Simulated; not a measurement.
The first iterations of a band of GaH$_{6}$NOSi (10 atoms, charge 0, multiplicity 1).

The calculation used RKS r2SCAN-D4/def2-SVP.

| Item | Value |
| --- | --- |
| movable images | 9 |
| climbing image | yes |
| spring | 5.0 eV/Å² |
| optimiser | quadratic models (default) |
| start path | through a guess of the saddle point |
| force threshold | 0.05 eV/Å |
| iteration limit | 35 |
| end points | relaxed |

First end point:

```xyz
10
Properties=species:S:1:pos:R:3
N -1.226 1.567 -1.578
Ga 0.199 0.631 -1.010
O -0.164 -0.277 0.489
Si 0.567 -1.300 1.558
H -1.247 2.147 -2.408
H -2.116 1.557 -1.092
H 1.592 0.566 -1.673
H -0.233 -2.554 1.702
H 1.948 -1.678 1.109
H 0.680 -0.659 2.904
```

Last end point:

```xyz
10
Properties=species:S:1:pos:R:3
N -1.041 1.020 -1.084
Ga 0.561 0.420 -0.457
O 0.351 0.146 1.485
Si 0.349 -1.714 1.227
H -1.104 1.255 -2.071
H -1.874 0.503 -0.813
H 1.974 0.967 -0.772
H -1.109 -1.667 0.764
H 0.812 -1.373 -0.326
H 1.080 0.443 2.047
```

| iteration | highest image above the first end (eV) | largest band force component (eV/Å) |
| --- | --- | --- |
| 1 | 6.804 | 12.419 |
| 2 | 4.434 | 5.687 |
| 3 | 3.357 | 3.485 |
| 4 | 2.912 | 2.709 |
| 5 | 2.760 | 1.726 |
| 6 | 2.891 | 1.301 |
| 7 | 2.787 | 1.275 |

Does the band converge within its limit, and where does its top end?

The run converged. It ended after 21 iterations with the highest image 3.248 eV above the first end. Neighbouring images differ by up to 2.0 eV, so the band resolves the path poorly. A vibrational analysis at the climbing image gives one clearly imaginary mode, 1434i cm⁻¹, and a faint second one (33i cm⁻¹) that may be numerical noise or a soft torsion: probably a first-order saddle point. The orbitals stay closed-shell, which can raise the energy where a bond breaks towards radicals; this wasn't checked here.

Time of the run: 13 min on 2 threads of Arm Neoverse V1, with other jobs on the host, peak memory 0.18 GiB.
